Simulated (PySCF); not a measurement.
## Vertical excitation energies

Compound: C5H15PSi.
InChI=1S/C5H15PSi/c1-5(2)6(3)4-7/h5H,4H2,1-3,7H3

Method: TDDFT CAM-B3LYP/def2-SVPD, vertical, gas phase, core orbitals frozen in the response in PySCF. The structure is a single PBE0-D3(BJ)/def2-SVP conformer in the gas phase; no vibrational or solvent corrections. Torsions of this conformer, `[CH3:1][CH:2]([CH3:3])[P:4]([CH3:5])[CH2:6][SiH3:7]`: C1–C2–P4–C5 -67°, C2–P4–C6–Si7 177°.

```json
{"state": "S1", "E (eV)": "6.28", "λ (nm)": "197.4", "ν̃ (cm⁻¹)": "50660", "f": "0.073", "main configurations (H = HOMO, L = LUMO)": "H→L (42%), H→L+1 (24%), H→L+3 (20%)"}
{"state": "S2", "E (eV)": "6.39", "λ (nm)": "194.0", "ν̃ (cm⁻¹)": "51550", "f": "0.069", "main configurations (H = HOMO, L = LUMO)": "H→L+1 (36%), H→L (31%), H→L+2 (23%)"}
{"state": "S3", "E (eV)": "6.60", "λ (nm)": "187.9", "ν̃ (cm⁻¹)": "53210", "f": "0.075", "main configurations (H = HOMO, L = LUMO)": "H→L+2 (46%), H→L (18%), H→L+4 (12%)"}
{"state": "S4", "E (eV)": "7.06", "λ (nm)": "175.6", "ν̃ (cm⁻¹)": "56950", "f": "0.025", "main configurations (H = HOMO, L = LUMO)": "H→L+3 (24%), H→L+5 (22%), H→L+1 (22%)"}
{"state": "S5", "E (eV)": "7.14", "λ (nm)": "173.6", "ν̃ (cm⁻¹)": "57610", "f": "0.139", "main configurations (H = HOMO, L = LUMO)": "H→L+4 (54%), H→L+5 (23%), H→L+3 (11%)"}
{"state": "S6", "E (eV)": "7.47", "λ (nm)": "166.0", "ν̃ (cm⁻¹)": "60230", "f": "0.011", "main configurations (H = HOMO, L = LUMO)": "H→L+5 (49%), H→L+3 (31%)"}
{"state": "S7", "E (eV)": "7.62", "λ (nm)": "162.8", "ν̃ (cm⁻¹)": "61420", "f": "0.018", "main configurations (H = HOMO, L = LUMO)": "H→L+6 (49%), H→L+8 (29%)"}
{"state": "S8", "E (eV)": "7.64", "λ (nm)": "162.3", "ν̃ (cm⁻¹)": "61620", "f": "0.026", "main configurations (H = HOMO, L = LUMO)": "H→L+8 (44%), H→L+6 (18%), H→L+9 (16%)"}
{"state": "S9", "E (eV)": "7.85", "λ (nm)": "157.9", "ν̃ (cm⁻¹)": "63310", "f": "0.0074", "main configurations (H = HOMO, L = LUMO)": "H→L+9 (36%), H→L+6 (22%), H→L+7 (18%)"}
{"state": "S10", "E (eV)": "8.08", "λ (nm)": "153.5", "ν̃ (cm⁻¹)": "65150", "f": "0.011", "main configurations (H = HOMO, L = LUMO)": "H-1→L (70%)"}
```

Triplets, Tamm–Dancoff:

```
state  E (eV)  λ (nm)  main configurations (H = HOMO, L = LUMO)
   T1    5.29   234.3     H→L+1 (30%), H→L+3 (22%), H→L+4 (17%)
   T2    5.43   228.3     H→L+2 (35%), H→L+9 (17%), H→L+1 (15%)
   T3    6.28   197.4                    H→L (75%), H→L+2 (10%)
   T4    6.91   179.5                  H→L+5 (55%), H→L+3 (21%)
```

The lowest singlet comes at 197 nm (606 kJ/mol) in the vacuum ultraviolet; it is of moderate strength; its leading configuration is HOMO→LUMO (42%). The most intense listed level is S5 at 7.14 eV (174 nm, f = 0.139), 0.86 eV above S1. Löwdin shares by element: HOMO phosphorus 59%, carbon 30% or more; LUMO silicon 27%, hydrogen 14% or more, carbon 10% or more (atoms not listed hold the other 50%). Weighted by f, the mean energy of these states is 6.89 eV. Orbital energies (eV): HOMO-3 -10.75, HOMO-2 -10.34, HOMO-1 -9.62, HOMO -7.73, LUMO 1.18, LUMO+1 1.51, LUMO+2 1.53. The listed states span 1.80 eV, and the widest gap between neighbours is 0.46 eV (S3 to S4). No computed singlet lies in the visible range (380 to 750 nm); the lowest, at 197 nm, stands 3.02 eV above its violet end (3.26 eV). All these states lie below the vertical ionisation energy of 8.36 eV (ΔSCF). Only the lowest 10 singlets were computed, as vertical energies without vibronic structure.

The run took 3.1 min of wall time on an Intel Xeon Platinum 8488C with one thread, shared host with 192 logical CPUs at a one-minute load of 106, and the process peaked at 1.3 GiB of memory.

Without π bonds the low states are Rydberg-like; a valence basis with one diffuse set may place them up to an eV too high.
